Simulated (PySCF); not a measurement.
This PySCF input asks for the NMR shieldings of SMILES C(C)[C@H](B(F)F)B(F)Br, C₃H₆B₂BrF₃; the geometry comes from GFN2-xTB.

```python
import basis_set_exchange as bse
import numpy as np
from pyscf import gto, dft
from pyscf.prop import nmr

atoms = """
C     1.882976    0.385889    0.352915
C     0.831777   -0.541516   -0.245469
C    -0.588424   -0.195592    0.265196
B    -1.673586   -1.224482   -0.271966
F    -1.496419   -1.957507   -1.347684
F    -2.842744   -1.386021    0.309952
B    -1.053079    1.259455   -0.176994
F    -0.760711    1.717631   -1.374293
Br   -2.064794    2.390699    0.916822
H     2.875130    0.094184    0.018368
H     1.707681    1.415191    0.045339
H     1.861240    0.343012    1.440072
H     1.064271   -1.574400    0.018506
H     0.849322   -0.464664   -1.333421
H    -0.597053   -0.253890    1.360744
"""
names = dict.fromkeys(["C", "B", "F", "Br", "H"], "pcSseg-1")
basis = {el: gto.basis.parse(bse.get_basis(n, elements=[el], fmt="nwchem")) for el, n in names.items()}
mol = gto.M(atom=atoms, basis=basis, charge=0, verbose=0)
mf = dft.RKS(mol, xc="PBE0")
mf.grids.level = 2
mf.grids.alignment = dft.numint.BLKSIZE   # the property module wants whole blocks of grid points
mf.conv_tol = 1e-9
mf.kernel()

calc = nmr.RKS(mf)   # GIAO
C = mf.mo_coeff
Co = C[:, mf.mo_occ > 0]
resp = mf.gen_response(singlet=True, hermi=2)
def vind(x):   # induced exchange potential for any number of trial vectors
    d = np.einsum("pi,xij,qj->xpq", C, 2 * x.reshape(-1, C.shape[1], Co.shape[1]), Co, optimize=True)
    return np.einsum("xpq,pi,qj->xij", resp(d - d.transpose(0, 2, 1)), C, Co, optimize=True).ravel()
mo1, _ = nmr.rhf.solve_mo1(calc, with_cphf=vind)
sigma = calc.kernel(mo1)
for i, s in enumerate(sigma):   # ppm
    print("%2d %-2s %9.2f" % (i, mol.atom_pure_symbol(i), np.trace(s) / 3))
```

Problem. What does it print?

Solution. 
```
 0 C     167.37
 1 C     162.81
 2 C     149.03
 3 B      73.65
 4 F     238.76
 5 F     234.72
 6 B      48.97
 7 F     173.63
 8 Br   2226.27
 9 H      30.41
10 H      30.83
11 H      30.80
12 H      30.21
13 H      29.60
14 H      29.68
```

These numbers come from an equivalent density-fitted implementation of the same equations, which agrees with the script to about 0.01 ppm for H and up to a few tenths of a ppm for heavy atoms, so last digits may differ.

Relativistic effects, spin–orbit coupling among them, are left out; they matter for Br and for the light atoms bonded to it.

Size and cost of the density-fitted run: 207 basis functions, 43 s wall time on 1 thread of an Arm Neoverse V1, shared host; peak memory 1 GiB.
